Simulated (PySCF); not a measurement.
Compound: GaMe2(k2-BH4), C2H10BGa.
Bonds: Ga1–C2, Ga1–C6, Ga1–B10. Hydrogens: H13, H14 on Ga1; H3, H4, H5 on C2; H7, H8, H9 on C6; H11, H12, H13, H14 on B10.

Computed with PySCF, PBE0-D3(BJ)/def2-SVP geometry optimisation, gas phase.

Q: How far are the bound atoms from Ga1?

A: 5 atoms: H14 1.804 Å, H13 1.805 Å, C2 1.956 Å, C6 1.956 Å, B10 2.213 Å. The nearest atom not counted as bound is H5, at 2.55 Å (others tie with it).

Q: List the angles at Ga1.

A: 
```csv
angle,degrees,distance of the outer atoms (Å)
C2–Ga1–C6,131.3,3.56
C2–Ga1–B10,114.4,3.51
C6–Ga1–B10,114.2,3.50
C6–Ga1–H13,109.9,3.08
C2–Ga1–H13,109.6,3.08
C6–Ga1–H14,109.5,3.07
C2–Ga1–H14,109.3,3.07
H13–Ga1–H14,71.2,2.10
B10–Ga1–H14,35.6,1.29
B10–Ga1–H13,35.6,1.29
```

Q: Describe the arrangement about Ga1 in numbers.

A: τ5 = (β − α)/60° = 0.28 from the two widest angles, 131.3° and 114.4° (0 for a square pyramid, 1 for a trigonal bipyramid). Some of the bound atoms are bonded to each other.

Q: How far are the bound atoms from B10?

A: 5 atoms: H11 1.210 Å, H12 1.210 Å, H13 1.289 Å, H14 1.289 Å, Ga1 2.213 Å. The nearest atom not counted as bound is H7, at 3.41 Å (others tie with it).

Q: List the angles at B10.

A: 
```csv
angle,degrees,distance of the outer atoms (Å)
H11–B10–H12,120.4,2.10
Ga1–B10–H11,120.1,3.01
Ga1–B10–H12,119.5,3.00
H13–B10–H14,109.3,2.10
H12–B10–H14,106.8,2.01
H12–B10–H13,106.8,2.01
H11–B10–H14,106.7,2.01
H11–B10–H13,106.7,2.00
Ga1–B10–H13,54.7,1.81
Ga1–B10–H14,54.6,1.80
```

Q: Describe the arrangement about B10 in numbers.

A: τ5 = (β − α)/60° = 0.00 from the two widest angles, 120.4° and 120.1° (0 for a square pyramid, 1 for a trigonal bipyramid). Some of the bound atoms are bonded to each other. The B–H distances aren't all alike: 1.210 to 1.289 Å.

Q: What are the other bond lengths?

A: C2–H3 and 5 like bonds 1.100 Å.

Q: Give some angles away from the centre.

A: Ga1–H13–B10 89.7°.

Q: What are the rotational constants (commonest isotopes, rigid rotor)?

A: A = 4903, B = 4514, C = 2474 MHz: an asymmetric top.

Point group: near C2v, missed by 0.21 Å at most; the miss may be what the optimiser left on a soft mode (Cs holds within 0.08 Å). Charge 0, singlet. PBE0-D3(BJ)/def2-SVP frequencies: not computed here.

Run time: the PBE0-D3(BJ)/def2-SVP geometry optimisation behind this (14 atoms in its input) took 2.3 min of wall time on one thread of Intel Xeon at 2.5 GHz, with a peak memory of 0.47 GiB. The host was shared with other jobs.
